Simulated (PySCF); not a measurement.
# Correlation energy of Ga (gallium, neutral)

[Ar] 3d10 4s2 4p1, 2P determinant. Computed with PySCF 2.14 in ANO-RCC-VTZP, with scalar relativity by spin-free X2C-1e. Frozen: [Ar] 3d10; 3 electrons correlated.

```json
{"level": "CCSD", "correlation energy (mhartree)": "-44.50"}
{"level": "(T)", "correlation energy (mhartree)": "-0.56"}
{"level": "CCSD(T)", "correlation energy (mhartree)": "-45.06"}
{"level": "CCSDT", "correlation energy (mhartree)": "-45.30"}
{"level": "FCI", "correlation energy (mhartree)": "-45.30"}
```

Diagnostics: T1 = 0.012, D1 = 0.0275, largest double amplitude 0.093, weight of the Hartree-Fock determinant in FCI 0.9441 (11774 determinants).

**Question.** Is a single reference adequate?

**Answer.** Mostly. T1 lies below 0.03, but a double amplitude of this size points to a near-degeneracy that CCSD handles and MP2 describes poorly.
